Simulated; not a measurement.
All-electron atom: Ge2+ in [Ar] 3d10 4s2.

All-electron calculation, Dirac Kohn-Sham, Wu-Cohen GGA, spin-unpolarised, spherical densities, finite nucleus; Fermi nuclear charge, rms radius 4.0742 fm. Program: a radial shooting solver on a logarithmic mesh with Libxc functionals.

Energy parts (eV):
part                       energy
total                  -57078.321
kinetic                 58288.065
electron-nucleus      -137176.893
Hartree                 23949.310
exchange-correlation    -2138.803

Orbitals (lengths in bohr, moments of r in powers of bohr; <r^-3> diverges for s and p1/2):
orbital,occ.,eigenvalue (eV),<1/r>,<r^4>,<r>,<r^-3>
1s1/2,2,-10975.45,32.37,0.00002277,0.04701,-
2s1/2,2,-1390.807,7.147,0.004696,0.2099,-
2p1/2,2,-1239.835,7.111,0.003294,0.1812,-
2p3/2,4,-1207.953,6.917,0.003517,0.1848,959.0
3s1/2,2,-188.1754,2.292,0.3271,0.6244,-
3p1/2,2,-138.3790,2.165,0.4046,0.6398,-
3p3/2,4,-134.0941,2.119,0.4324,0.6505,129.9
3d3/2,4,-49.6147,1.794,1.109,0.7289,14.53
3d5/2,6,-49.0265,1.781,1.142,0.7341,14.11
4s1/2,2,-29.3560,0.6785,28.23,1.933,-
4p1/2,0,-20.0506,0.5642,58.86,2.295,-
4p3/2,0,-19.7365,0.5560,61.87,2.326,9.614

The highest occupied level is 4s1/2 at -29.356 eV. For comparison, the ionisation energy in NIST's Atomic Spectra Database is 34.058 eV (measured). In exact Kohn-Sham theory the highest level is minus the ionisation energy, but local and semilocal functionals leave it too shallow, through self-interaction and a potential that decays too fast; potentials with the right tail come closer. The density falls to 0.001 e/bohr^3 at r = 3.40 bohr. The electron density at the nucleus is 3.17e+04 e/bohr^3.

Run on one thread of a shared host, so times are rough (AMD EPYC 7R43 64-Core Processor): 0.09 s of CPU time, 0.09 s wall, 15 iterations on 2254 mesh points.
